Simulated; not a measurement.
A set of 12 reactions (isomerisation), with CCSD(T)/CBS values in kJ/mol:

| reaction | ΔE |
| --- | --- |
| `CNC(N)=O` → `NC(N)=CO` | 134.9 |
| `CO[Si]OC` → `C[SiH2]C(=O)O` | 38.1 |
| `BC[SiH2]S[SiH3]` → `BC([SiH3])S[SiH3]` | 125.6 |
| `N[Si]1(F)CO1` → `FC1N[SiH2]O1` | 162.4 |
| `NCBO` → `CNBO` | -106.7 |
| `CCC(O)CC` → `CCCCCO` | 17.2 |
| `COC=C=N` → `CCOC#N` | -123.6 |
| `CNC=N` → `N/C=C\N` | 12.8 |
| `CC(F)[SiH2][SiH3]` → `CC[SiH](F)[SiH3]` | -222.1 |
| `F[CH]([AlH2])[SiH3]` → `C[SiH2][AlH][F]` | -319.6 |
| `COC(F)OC` → `OCC(O)CF` | -25.4 |
| `CC1=C(O)CC1` → `C#CCOCC` | 100.2 |

Computed with an electronic-structure code on PBE0-D4/def2-TZVP structures; ΔE is electronic, products minus reactants. CCSD(T)/CBS adds triple-zeta CCSD(T) − MP2 to the extrapolated MP2 energy (def2 sets, frozen cores). This one scheme is used for every species. Functionals use def2-TZVPP. B3LYP here is the variant with VWN-RPA as its local correlation; programs differ in this. Each species was taken in one conformer, which may not be the lowest.

**Question.** Give the mean, mean absolute and largest difference (level minus CCSD(T)/CBS, kJ/mol) for: PBE0-D4, B3LYP-D4, ωB97X-V, B2PLYP, PBE, r2SCAN, PBE0, B3LYP, HF/def2-TZVPP, MP2/def2-TZVPP, SCS-MP2/def2-TZVPP, SCS-MP2/def2-QZVPP, HF/CBS(def2), CCSD/CBS(def2). (Best estimate.)

**Answer.** Computed: 
```
             level  mean  mean absolute  largest
           PBE0-D4   4.6           10.1     32.4
          B3LYP-D4   4.5            7.2     17.0
           ωB97X-V   3.7            8.9    -18.9
            B2PLYP   1.7            5.0     12.1
               PBE   5.1           11.9     25.1
            r2SCAN   4.4            9.3    -23.5
              PBE0   4.1           10.0     30.1
             B3LYP   3.5            7.9     18.1
     HF/def2-TZVPP  -0.4           13.1     30.4
    MP2/def2-TZVPP  -1.0            5.4    -16.6
SCS-MP2/def2-TZVPP  -0.8            5.3    -15.9
SCS-MP2/def2-QZVPP  -1.3            3.9    -13.5
      HF/CBS(def2)  -0.4           13.1     29.2
    CCSD/CBS(def2)  -0.3            1.5      5.3
```

The largest T1 diagnostic in the set is 0.015, for `C[SiH2]C(=O)O` (customary mark 0.02).

CCSD(T)/CBS is a level of theory with its own doubt, and the functionals carry their triple-zeta basis error, so these figures describe this set and don't rank the functionals.

Wall-clock times of runs on species here (9 to 18 atoms): PBE0-D4/def2-TZVPP single point (24 runs), 1.1 to 8 s each on 2 to 4 threads, plus one NVIDIA H100 GPU for 4 of the runs; wB97X-V/def2-TZVPP single point (24 runs), 2.9 to 19 s each on 2 to 4 threads, plus one NVIDIA H100 GPU for 4 of the runs; PBE0-D4/def2-TZVP relaxation (24 runs), 7.5 s to 1.8 min each on 2 to 4 threads, plus one NVIDIA H100 GPU for 4 of the runs; PBE0-D4/def2-TZVP vibrational analysis (13 runs), 44 s to 4.9 min each on 2 to 4 threads. They ran on various AMD EPYC, Arm Neoverse and Intel Xeon processors (where recorded). Some hosts and some GPUs were shared, so the times are rough. The program was a development build.
